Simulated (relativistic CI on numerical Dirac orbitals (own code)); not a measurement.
# What each ingredient does to the levels of Cn LXXV

Base calculation: Dirac-Coulomb-Breit CI, orbitals from a KLI potential per configuration, model QED (radiative potential, 1s self-energy scaled to tabulated hydrogen-like ionisation energies up to Z = 110 and extrapolated), unscaled Slater integrals.

CI space (outside the closed core [Ar] 3d10): 4s2.4p6.4d2, 4s2.4p6.4d.4f, 4s2.4p5.4d3, 4s2.4p5.4d2.4f, 4s.4p6.4d3, 4s.4p6.4d2.4f, 4s2.4p6.4f.5s, 4s2.4p6.4d.5s, 4s2.4p6.4d.5p, 4s2.4p6.4f2, 4s2.4p5.4f3, 4s.4p6.4f3, 4s2.4p6.4f.5p, 4s2.4p5.4f2.5p, 4s.4p6.4f2.5p. Double excitations out of closed p, d and f shells are left out; levels of such configurations are missing from the list, as are those of other unlisted configurations, and high levels can miss mixing partners.

Variants: (1) QED terms removed; (2) only the first 3 configurations. Shifts of the energy above 4s2.4p6.4d2 3F_2, in eV, for the lowest level and the first level of each name with at least 55 % of one term (blank where a level changes its place among those of its configuration and J or its character, or is not in the variant):

| Level | Base | Δ(1) | Δ(2) |
| --- | --- | --- | --- |
| 4s2.4p6.4d2 3F_2 | 0.000 | 0.000 | 0.000 |
| 4s2.4p6.4d2 3P_0 | 17.096 | -0.001 | +0.257 |
| 4s2.4p6.4d2 3F_3 | 159.278 | -0.280 | +0.015 |
| 4s2.4p6.4d2 1G_4 | 169.490 | -0.280 | +0.257 |
| 4s2.4p6.4d2 3P_1 | 169.508 | -0.279 | +0.378 |
| 4s2.4p6.4d2 3F_4 | 324.291 | -0.560 | +0.139 |
| 4s2.4p6.4d2 1S_0 | 347.599 | -0.562 | -0.193 |
| 4s2.4p6.4d.4f 3H°_4 | 516.927 | +0.164 | -3.393 |
| 4s2.4p6.4d.4f 3H°_5 | 582.917 | +0.064 | -3.360 |
| 4s2.4p5.4d3 3I°_7 | 636.131 | +1.368 | -3.135 |

At this charge energies of transitions that change n are usually good to better than 1 %, and those within a shell (Δn = 0) to a few per cent.

Ionisation energy from the two ground configurations alone: base 5792.91 eV.

LS names give the leading component of a level, which can be under half, so a name can repeat, a term be missing and a line seem to break the LS rules.

Time and hardware: 3 timed runs behind this needed 0.25 to 1.5 s of wall time each, on one thread of Intel Xeon Platinum 8375C (Ice Lake). The hosts were shared with other jobs, which can slow a run.
